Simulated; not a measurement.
Reactions of `CCCC(C)CC`.

Computed with an electronic-structure code on PBE0-D4/def2-TZVP structures; ΔE is electronic, products minus reactants. CCSD(T)/CBS is the MP2 limit (def2-TZVPP, def2-QZVPP) plus CCSD(T) − MP2 in def2-TZVPP, frozen cores. This one scheme is used for every species. DFT in def2-TZVPP. For Ga outer-core shells are correlated without core-valence functions, which leaves a few kJ/mol of doubt a bond. Scalar relativity is left out up to krypton. Each species was taken in one conformer, which may not be the lowest.

| reaction | r2SCAN-D4 (kcal/mol) | PBE-D4 (kcal/mol) |
| --- | --- | --- |
| `CCCC(C)CC` + `CCC` → `CCCCCC` + `CCCC` | 1.4 | 1.3 |
| `CCCC(C)CC` + `[CH2]1[AlH][S]1` → `[CH3][Al]1[CH2][S]1` + `CCC(C)CC` | -12.2 | -11.7 |
| `CCCC(C)CC` + CH₃SH → `CCSC` + `CCC(C)C` | -1.3 | -1.6 |
| `CCCC(C)CC` + `O[Si](O)(O)O` → `CCO[Si](O)(O)O` + `CCCCC` | 10.0 | 9.8 |
| `CCCC(C)CC` + `[CH3][GaH][NH2]` → `C[NH][GaH][CH3]` + `CCCCCC` | 10.8 | 9.7 |
| `CCCC(C)CC` + `CCN` → `CCC(C)N` + `CCCCC` | -1.9 | -1.6 |
| `CCCC(C)CC` + `OCO` → `COCO` + `CCCCCC` | 10.9 | 10.9 |
| `CCCC(C)CC` + `C=C(N)O` → `C=C(N)OC` + `CCC(C)CC` | 10.2 | 10.2 |
| `CCCC(C)CC` + `C#CCC` → `CCC#CCCC` + `CCCC` | -5.9 | -6.5 |
| `CCCC(C)CC` + `CC(C)C(C)C` → `CCCC(C)C(C)C` + `CCC(C)C` | -0.1 | -0.1 |

(1) Give the CCSD(T)/CBS values in the same order. (An estimate is asked.)

Largest T1 diagnostic: 0.014, for `[CH2]1[AlH][S]1`.

Answers

(1) The calculation gave: 1.6, -11.0, -0.4, 11.8, 11.6, -1.5, 12.3, 10.7, -3.8, -0.1 kcal/mol.

Wall times of runs on species here (6 to 26 atoms): PBE0-D4/def2-TZVPP single point (25 runs), 0.35 to 21 s each on 2 to 6 threads, plus one NVIDIA H100 GPU for 9 of the runs; PBE0-D4/def2-TZVP vibrational analysis (14 runs), 7.5 s to 4.1 min each on 2 to 4 threads. They ran on various AMD EPYC, Arm Neoverse and Intel Xeon processors (where recorded). Some hosts and some GPUs were shared with other jobs. The program was a development build.
